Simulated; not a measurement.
Question: Coulomb parameter of the 5f shell of the neptunium ion Np2+ in the model configuration [Rn] 5f4 6d1, as a second difference U = [E(n + 0.5) + E(n - 0.5) - 2 E(n)] / (0.5)^2 with all orbitals relaxed. "Bare": the charge of the atom changes with n. "Screened": the 6d shell takes up the change at fixed total charge, which measures U(5f,5f) + U(6d,6d) - 2 U(5f,6d). All-electron calculation, scalar-relativistic Kohn-Sham, SCAN, spin-unpolarised, spherical densities, finite nucleus; meta-GGA in the generalised Kohn-Sham scheme; Fermi nuclear charge, rms radius 5.7436 fm. Program: a radial shooting solver on a logarithmic mesh with Libxc functionals. Estimate both.

Answer: U(bare) = 12.271 eV, U(screened by 6d) = 2.090 eV, against the Slater integral F0(5f,5f) = 18.062 eV with frozen orbitals.

Cost: 5 timed runs behind this took 0.21 to 0.23 s of wall time each (median 0.21 s), on one thread (processor not recorded).
